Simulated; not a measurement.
All-electron atom: Ag in [Kr] 4d9 5s1 5d1 (not the ground configuration).

Calculated with a radial shooting solver on a logarithmic mesh with Libxc functionals: Dirac Kohn-Sham, OLYP, spin-unpolarised, spherical densities, finite nucleus; open shells fill j = l - 1/2 first; Fermi nuclear charge, rms radius 4.5454 fm.

Energy parts (eV):
total: -144733.311
kinetic: 151464.031
electron-nucleus: -350567.562
Hartree: 58487.858
exchange-correlation: -4117.638

Orbitals (lengths in bohr, moments of r in powers of bohr):
orbital  occ.  eigenvalue (eV)      <r^4>
1s1/2       2        -25321.54  4.454e-06
2s1/2       2        -3739.081  0.0007899
2p1/2       2        -3475.903  0.0005145
2p3/2       4        -3300.627  0.0005930
3s1/2       2        -694.0021    0.03691
3p1/2       2        -589.3004    0.03654
3p3/2       4        -558.3084    0.04093
3d3/2       4        -373.1452    0.03699
3d5/2       6        -366.8881    0.03835
4s1/2       2        -104.7140      1.322
4p1/2       2         -71.6705      1.860
4p3/2       4         -66.5382      2.111
4d3/2       4         -16.5273      8.672
4d5/2       5         -15.9164      9.228
5s1/2       1          -9.3161      121.5
5d3/2       1          -0.5975      26670

The highest occupied level is 5d3/2 at -0.598 eV. Summed over all electrons, <r^2> = 163.0 bohr^2, which gives a Langevin (diamagnetic) susceptibility term of -129 x 10^-6 cm^3/mol. The electron density at the nucleus is 1.457e+05 e/bohr^3. The density falls to 0.001 e/bohr^3 at r = 4.03 bohr.

Empty levels of this run are not shown, since the potential may be unsettled where no density lies.

Cost: the run behind this took 0.29 s of wall time on one thread (processor not recorded).
